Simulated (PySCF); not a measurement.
Compound: [Nb(CO)6]-, C6NbO6 (charge -1 and singlet state).
Geometry (PBE0-D3(BJ)/def2-SVP, Å), atoms numbered from 1 in this order:
```xyz
13
C6NbO6 angstrom
Nb     0.003   -0.004    0.002
C     -0.016   -0.016    2.121
O     -0.030   -0.023    3.277
C      0.018    0.010   -2.117
O      0.026    0.019   -3.273
C      2.122   -0.004    0.016
O      3.278   -0.003    0.025
C     -2.117   -0.006   -0.019
O     -3.272   -0.009   -0.034
C      0.000    2.115    0.016
O     -0.002    3.271    0.024
C      0.008   -2.123   -0.007
O      0.012   -3.279   -0.010
```

Method: PBE0-D3(BJ)/def2-SVP geometry optimisation, gas phase, def2 core potentials past Kr in PySCF.

(1) Which atoms are bound to Nb1, and at what distances?

(2) List the angles at Nb1.

(3) What is the shape at Nb1?

(4) What are the other bond lengths?

(5) Give some angles away from the centre.

(6) What are the rotational constants (commonest isotopes, rigid rotor)?

Results:

(1) 6 atoms: C12 2.119 Å, C6 2.119 Å, C2 2.119 Å, C4 2.119 Å, C10 2.120 Å, C8 2.120 Å. The nearest atom not counted as bound is O13, at 3.28 Å (others tie with it).

(2) 
| angle | degrees | distance of the outer atoms (Å) |
| --- | --- | --- |
| C2–Nb1–C4 | 179.9 | 4.24 |
| C10–Nb1–C12 | 179.8 | 4.24 |
| C6–Nb1–C8 | 179.8 | 4.24 |
| C4–Nb1–C12 | 90.2 | 3.00 |
| C2–Nb1–C6 | 90.1 | 3.00 |
| C8–Nb1–C12 | 90.1 | 3.00 |
| C6–Nb1–C10 | 90.1 | 3.00 |
| C2–Nb1–C8 | 90.0 | 3.00 |
| C4–Nb1–C10 | 90.0 | 3.00 |
| C8–Nb1–C10 | 90.0 | 3.00 |
| C4–Nb1–C6 | 90.0 | 3.00 |
| C2–Nb1–C10 | 89.9 | 3.00 |
| C2–Nb1–C12 | 89.9 | 2.99 |
| C6–Nb1–C12 | 89.9 | 2.99 |
| C4–Nb1–C8 | 89.8 | 2.99 |

(3) Octahedral: the three widest angles are 179.9°, 179.8° and 179.8°, the others run from 89.8° to 90.2°.

(4) C2–O3 and 5 like bonds 1.156 Å.

(5) Nb1–C2–O3 179.8°.

(6) A = 560.8, B = 560.2, C = 559.9 MHz: a spherical top.

Point group: Oh (every atom within 0.08 Å of its image). Charge -1, singlet. The geometry's basis has no diffuse functions, a weakness for an anion. No frequency check.

The PBE0-D3(BJ)/def2-SVP geometry optimisation behind this (13 atoms in its input) took 6.7 min on one thread of AMD EPYC, with a peak memory of 1.2 GiB. The host was shared with other jobs.
